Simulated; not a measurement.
Basis-set extrapolation for C₂H₄BFS, SMILES `CC1SB1F` (PBE0-D4/def2-TZVP geometry, frozen core, the Gaussian-basis code of the program). Multiplicity 1, RHF reference.

```
                      def2-TZVPP   def2-QZVPP
                 HF  -599.864347  -599.884337
    MP2 correlation    -0.854016    -0.920964
CCSD(T) correlation    -0.925135      not run
```

Energies in hartree. Use E(X) = E(∞) + A·exp(−7.88·√X) for Hartree–Fock and E(X) = E(∞) + B·X^(−2.97) for correlation, with X = 3 and 4, and add CCSD(T) minus MP2 of the smaller set to the MP2 limit.

Task: What is the CCSD(T) energy at the basis-set limit?

Result: HF limit: -599.884337 + (-0.019990) × 0.13774 = -599.88709. MP2 limit: -0.920964 + (-0.066948) × 0.74074 = -0.97056. Higher-order term: -0.925135 − (-0.854016) = -0.07112. Total: -600.92877 hartree, 365.7 kJ/mol below CCSD(T)/def2-TZVPP.

Wall-clock times of runs on this molecule (9 atoms): PBE0-D4/def2-TZVPP single point, 3.9 s; PBE0-D4/def2-TZVP vibrational analysis, 3.2 min. They ran on 2 threads of Arm Neoverse V1. The hosts were shared, and the program was a development build.
